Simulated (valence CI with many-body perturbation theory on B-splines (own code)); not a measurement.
**Which ion has this spectrum?**

A relativistic CI+MBPT calculation for an atom or ion with 81 electrons gives these levels (cm⁻¹):

```
   J  Parity      E     g
 9/2     odd    0.0  0.81
 3/2     odd  24803  0.79
 5/2     odd  40428  0.79
 7/2    even  47968  0.70
11/2     odd  49546  0.98
 9/2    even  57023  0.98
 3/2    even  63548  0.51
 9/2     odd  63843  1.00
 5/2    even  70385  1.05
13/2     odd  71831  1.02
 5/2     odd  72045  0.99
 3/2     odd  72500  1.31
 7/2     odd  74357  1.00
 7/2     odd  84200  1.07
```

The energies are calculated, and their last digits are not significant.

(1) Which is it?
A. Bh26+
B. Mt28+
C. Hs27+
D. Rg30+

Answers

(1) B. Mt28+, ground level (5f5/2^3) J=9/2.

Timing: the calculation behind this needed 81 s (wall time) on one thread of Intel Xeon at 2.3 GHz. The host was shared with other jobs.
